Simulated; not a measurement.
A basis-limit estimate, worked out

An elementary step of CH6F2Si2, singlet (CH₆F₂Si₂ ([CH3][SiH2][SiH]([F])[F]) → CH₆Si ([CH3][SiH3]) + SiF₂; bonds formed: Si1–H3; bonds broken: Si1–Si2, Si2–H3). “Start” is the structure reached by relaxing down from the saddle towards the reactants; PBE0-D4/def2-TZVP structures. The saddle:

Si1  (-0.467, -0.743, -0.309)
Si2  (0.654, 1.042, -1.377)
H3  (1.227, -0.369, -0.576)
F4  (1.492, 2.052, -0.457)
F5  (1.554, 0.843, -2.685)
H6  (0.024, -2.152, -0.323)
H7  (-1.785, -0.815, -1.008)
C8  (-0.640, -0.056, 1.417)
H9  (-1.145, 0.910, 1.417)
H10  (0.329, 0.049, 1.905)
H11  (-1.244, -0.760, 1.996)
(Å)

Computed with an electronic-structure code (basis: def2-TZVPP and def2-QZVPP); correlated methods freeze the cores.

Energies in eV:

| quantity | saddle | start |
| --- | --- | --- |
| Hartree–Fock, triple zeta (X = 3) | -22266.28666 | -22269.21791 |
| Hartree–Fock, quadruple zeta (X = 4) | -22267.11466 | -22270.03872 |
| MP2 correlation, X = 3 | -25.40611 | -25.01681 |
| MP2 correlation, X = 4 | -27.56697 | -27.17412 |
| CCSD(T) correlation, X = 3 | -27.52019 | -27.05289 |

Problem. Work out the barrier at the basis limit: extrapolate Hartree–Fock as E(X) = E∞ + A exp(−7.88 √X) and the MP2 correlation as E(X) = E∞ + B X^−2.97 (the exponents that Neese and Valeev fitted for def2-TZVPP and QZVPP), then add CCSD(T) − MP2 in triple zeta.

Solution. Each step is linear, so take the differences first (saddle − start): Hartree–Fock 2.93125 (X = 3) and 2.92406 (X = 4); MP2 correlation -0.38930 and -0.39285; CCSD(T) correlation -0.46730.
Two points give E∞ = E(4) + w [E(4) − E(3)], with w = 1/(exp(7.88 (2 − √3)) − 1) = 0.1377 for Hartree–Fock and w = 1/((4/3)^2.97 − 1) = 0.7407 for the correlation.
Hartree–Fock: 2.92406 + 0.1377 × (-0.00719) = 2.9231 eV.
MP2 correlation: -0.39285 + 0.7407 × (-0.00355) = -0.3955 eV.
CCSD(T) − MP2: -0.46730 − (-0.38930) = -0.0780 eV.
Sum: 2.9231 + (-0.3955) + (-0.0780) = 2.4496 eV, or 56.49 kcal/mol. Plain CCSD(T) in triple zeta gives 2.4640 eV, so the larger basis shifts the result by -0.0144 eV.

T1 diagnostic: at most 0.014. The restricted Hartree–Fock reference is unstable towards an unrestricted one at one or more of these structures.

Losses and insertions of silylenes and their heavier kin drive the gas-phase chemistry of silicon and germanium vapour deposition.

Labels in which every atom is bracketed show which atoms are joined, not bond orders.

For scale, one of the runs: CCSD(T)/def2-TZVPP, 261 basis functions, launched by `dft run in.yaml --threads 8 --pin off --events-out ev --progress --plain --max-ram 19148MiB`. Hardware: 8 CPU threads of an Intel Xeon Platinum 8488C, shared host. Wall time 84 s; peak host memory 6.2 GiB.
